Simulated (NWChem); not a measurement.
# C₂H₄O₃Si; SMILES O=CC1O[SiH2]O1

```xyz
10

O      0.0079    -2.7400     0.0000
C      0.3947    -1.6077     0.0000
C     -0.5262    -0.3960     0.0000
O     -0.2181     0.4469    -1.1016
Si     0.2111     1.6618     0.0000
O     -0.2181     0.4469     1.1016
H      1.4836    -1.3365     0.0000
H     -1.5824    -0.7201     0.0000
H     -0.6604     2.8659     0.0000
H      1.6458     2.0509     0.0000
```
Atoms are numbered in this order, from 1.

Program: NWChem. Pople sets run with spherical d functions. Geometry: optimised at PBE0/def2-SVP. Atomic charges in e: unrestrained fits to the electrostatic potential beside Mulliken populations; buried atoms are poorly determined by the fit.

### Question
Estimate the computed values for Hartree-Fock/6-31G*. Quantities: ESP O1; Mulliken O1; ESP C2; Mulliken C2; ESP C3; Mulliken C3; ESP O4; Mulliken O4; ESP Si5; Mulliken Si5; relative RMS misfit of the potential (%).

### Answer
```json
{
  "ESP O1": "-0.50",
  "Mulliken O1": "-0.48",
  "ESP C2": "0.47",
  "Mulliken C2": "0.35",
  "ESP C3": "0.61",
  "Mulliken C3": "0.45",
  "ESP O4": "-0.69",
  "Mulliken O4": "-0.80",
  "ESP Si5": "1.17",
  "Mulliken Si5": "1.18",
  "relative RMS misfit of the potential (%)": "19"
}
```
